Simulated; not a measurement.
A set of 12 reactions (redistribution), with CCSD(T)/CBS values in kJ/mol:

| reaction | ΔE |
| --- | --- |
| `B[SiH2]Br` + `BCS` → `B[SiH2]CS` + `BBr` | 12.2 |
| `C[O][SnH]([Cl])[S]C` + `CBF` → `C[S][SnH]([F])[Cl]` + `CBOC` | -32.5 |
| `CN[BH][AlH2]` + `C[SiH](N)Cl` → `CNBCl` + `C[SiH](N)[AlH2]` | 12.3 |
| `[Cl][SnH3]` + `CO[Si](C)(F)[SeH]` → `[Cl][SnH2][SeH]` + `CO[SiH](C)F` | -21.7 |
| `NCBBr` + `O[SiH2]C[TeH]` → `NCB[TeH]` + `O[SiH2]CBr` | 57.6 |
| `F[SiH2][TeH]` + `C[SiH2]B1N[SiH2]1` → `[TeH]B1N[SiH2]1` + `C[SiH2][SiH2]F` | 9.1 |
| `B[AsH2]` + `C[Si](N)(N)S` → `B[AsH]N` + `C[SiH](N)S` | 118.1 |
| `C[SiH](N)O[SiH3]` + `[CH3][In]([F])[F]` → `C[SiH](C)O[SiH3]` + `[NH2][In]([F])[F]` | 57.4 |
| `FB(F)[CH2][SbH2]` + `[AlH2][SH]` → `F[B](F)[AlH2]` + `S[CH2][SbH2]` | 239.5 |
| `[BH2][Ga]([BH2])[F]` + `CB(O)CO` → `BCB(C)O` + `[BH2][Ga]([OH])[F]` | -216.9 |
| `O[B](F)[GeH3]` + `[Cl][GaH][Br]` → `O[BH][GeH3]` + `[F][Ga]([Cl])[Br]` | 80.7 |
| `F[SiH2][TeH]` + `[CH3][AlH][CH2]CCl` → `C[SiH2][TeH]` + `[F][AlH][CH2]CCl` | -66.9 |

Gas-phase electronic energies from the program, PBE0-D4/def2-TZVP geometries. CCSD(T)/CBS is the MP2 limit (def2-TZVPP, def2-QZVPP) plus CCSD(T) − MP2 in def2-TZVPP, frozen cores. This one scheme is used for every species. Functionals use def2-TZVPP. B3LYP here is the variant with VWN-RPA as its local correlation; programs differ in this. Elements past krypton have def2 core potentials. For As, Br, Ga, Ge, In, Sb, Se, Sn, Te outer-core shells are correlated without core-valence functions, which leaves a few kJ/mol of doubt a bond. Scalar relativity is left out up to krypton. One conformer a species, not always the lowest.

(1) Give the mean, mean absolute and largest difference (level minus CCSD(T)/CBS, kJ/mol) for: PBE-D4, r2SCAN-D4, B3LYP-D4, ωB97M-V, B3LYP, HF/def2-TZVPP, MP2/def2-TZVPP, SCS-MP2/def2-TZVPP, CCSD/def2-TZVPP, CCSD(T)/def2-TZVPP, SCS-MP2/def2-QZVPP, HF/CBS(def2), MP2/CBS(def2), CCSD/CBS(def2). (An estimate is asked.)

The largest T1 diagnostic in the set is 0.016, for `[NH2][In]([F])[F]` (customary mark 0.02).

CCSD(T)/CBS is a level of theory with its own doubt, and the functionals carry their triple-zeta basis error, so these figures describe this set and don't rank the functionals.

Results:

(1) The calculation gave: 
| level | mean | mean absolute | largest |
| --- | --- | --- | --- |
| PBE-D4 | -1.7 | 5.1 | -10.0 |
| r2SCAN-D4 | 1.2 | 3.4 | 10.8 |
| B3LYP-D4 | 0.4 | 2.8 | 6.5 |
| ωB97M-V | 2.5 | 3.4 | 6.5 |
| B3LYP | -1.0 | 5.0 | -8.8 |
| HF/def2-TZVPP | 1.6 | 4.9 | 13.6 |
| MP2/def2-TZVPP | -0.9 | 4.4 | -17.3 |
| SCS-MP2/def2-TZVPP | -1.8 | 2.8 | -8.4 |
| CCSD/def2-TZVPP | 0.0 | 2.2 | 5.1 |
| CCSD(T)/def2-TZVPP | -0.7 | 2.4 | 6.4 |
| SCS-MP2/def2-QZVPP | -1.5 | 2.1 | -9.0 |
| HF/CBS(def2) | 1.2 | 5.1 | 14.2 |
| MP2/CBS(def2) | -0.2 | 3.8 | -16.9 |
| CCSD/CBS(def2) | 0.7 | 1.1 | 3.1 |

Wall times of runs on species here (4 to 15 atoms): PBE-D4/def2-TZVPP single point (47 runs), 1.1 to 8.6 s each on 2 to 4 threads, plus one NVIDIA H100 GPU for 4 of the runs; B3LYP-D4/def2-TZVPP single point (47 runs), 1.4 to 9.5 s each on 2 to 4 threads, plus one NVIDIA H100 GPU for 4 of the runs; B97M-V/def2-TZVPP single point (35 runs), 2.7 to 18 s each on 2 to 4 threads; MP2/def2-QZVPP single point (44 runs), 3.5 to 40 s each on 2 to 4 threads, plus one NVIDIA H100 GPU for 4 of the runs; CCSD(T)/def2-QZVPP single point (3 runs), 14 to 59 s each on 2 threads, plus one NVIDIA H100 GPU for one of the runs; PBE0-D4/def2-TZVP vibrational analysis (35 runs), 15 s to 4.3 min each on 2 to 4 threads, plus one NVIDIA H100 GPU for one of the runs. They ran on various AMD EPYC, Arm Neoverse and Intel Xeon processors (where recorded). Some hosts and some GPUs were shared, and the program was a development build.
